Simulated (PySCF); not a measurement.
# 15N chemical shifts

[PySCF 2.14: GIAO PBE0/pcSseg-1 shieldings; geometry from GFN2-xTB; no solvent model; relativity neglected; one conformer; equivalent nuclei averaged]

Shieldings were converted by a linear fit to measured shifts: 15N (scatter 6.3 ppm rms vs CH3NO2, solution or neat liquid). Occasional misses reach two or three times the rms, and more in compound classes unlike the fitted ones.

**Question.** Give the 15N shifts of `N#CC[C@@H]1C[SiH2]CCS1`, `C[C@@H](CN)N[SiH2]S`, `CC(C)S[C@@H]1C[Si@@H]1C#N`, `N#C[C@@]1([SiH3])CCCSC1`, `CS[SiH2]/C=C\CCC#N`, `C[C@H](C#N)[Si](C)(C)Cl`, `NCc1ccn([SiH3])c1`, `C=CCNC[SiH2]C#N`.

**Answer.** 
```csv
compound,environment,δ (ppm)
N#CC[C@@H]1C[SiH2]CCS1,nitrile nitrogen,-116.1
[CH3:1][C@@H:2]([CH2:3][NH2:4])[NH:5][SiH2:6][SH:7],"N5: nitrogen bonded to C, Si, H",-340.1
[CH3:1][C@@H:2]([CH2:3][NH2:4])[NH:5][SiH2:6][SH:7],N4: amine nitrogen,-360.0
CC(C)S[C@@H]1C[Si@@H]1C#N,nitrile nitrogen,-54.8
N#C[C@@]1([SiH3])CCCSC1,nitrile nitrogen,-112.5
CS[SiH2]/C=C\CCC#N,nitrile nitrogen,-120.1
C[C@H](C#N)[Si](C)(C)Cl,nitrile nitrogen,-120.9
[NH2:1][CH2:2][c:3]1[cH:4][cH:5][n:6]([SiH3:7])[cH:8]1,N6: pyrrole-type ring nitrogen,-247.0
[NH2:1][CH2:2][c:3]1[cH:4][cH:5][n:6]([SiH3:7])[cH:8]1,N1: amine nitrogen,-336.7
[CH2:1]=[CH:2][CH2:3][NH:4][CH2:5][SiH2:6][C:7]#[N:8],N8: nitrile nitrogen,-52.0
[CH2:1]=[CH:2][CH2:3][NH:4][CH2:5][SiH2:6][C:7]#[N:8],N4: amine nitrogen,-344.3
```

Run times: 8 timed runs behind this (PBE0/pcSseg-1 NMR shielding; inputs of 18 to 20 atoms) needed 28 s to 2.4 min of wall time each (median 64 s), on one thread of various Arm Neoverse and Intel Xeon processors. The hosts were shared, so the times are rough.
